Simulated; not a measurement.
Consider the ligand exchange at a B–O bond: `CBO[SiH](O)F` + `NC=[Se]` → `CBNC=[Se]` + `O[SiH](O)F`.

Isolated molecules relaxed with PBE0-D4/def2-TZVP; ΔE leaves out vibrations. CCSD(T)/CBS is the MP2 limit (def2-TZVPP, def2-QZVPP) plus CCSD(T) − MP2 in def2-TZVPP, frozen cores. This one scheme is used for every species. DFT in def2-TZVPP. For Se outer-core shells are correlated without core-valence functions, which leaves a few kJ/mol of doubt a bond. Scalar relativity is left out up to krypton. Each species was taken in one conformer, which may not be the lowest.

Is it downhill or uphill in electronic energy at CCSD(T)/CBS, and by how much? (An estimate is asked.)

Computed: Uphill: ΔE = +0.17 eV.

What do these levels give: PBE-D4, ωB97M-V, MP2/def2-TZVPP, SCS-MP2/def2-TZVPP, CCSD(T)/def2-TZVPP, MP2/CBS(def2)? (An estimate is asked.)

Computed: PBE-D4 0.20, ωB97M-V 0.25, MP2/def2-TZVPP 0.16, SCS-MP2/def2-TZVPP 0.19, CCSD(T)/def2-TZVPP 0.17, MP2/CBS(def2) 0.16 eV.

Largest T1 diagnostic among the species: 0.017.

In def2-TZVPP, CCSD(T) changes the Hartree–Fock value by −0.19 eV (the triples alone add −0.03 eV) and MP2 changes it by −0.21 eV.

Wall times of runs on species here: CCSD(T)/def2-TZVPP single point (4 runs), 2.9 s to 3.7 min each. They ran on 2 to 4 threads of various AMD EPYC and Arm Neoverse processors (where recorded), plus one NVIDIA H100 GPU for one of the runs. Some shared hosts and GPUs; development build.
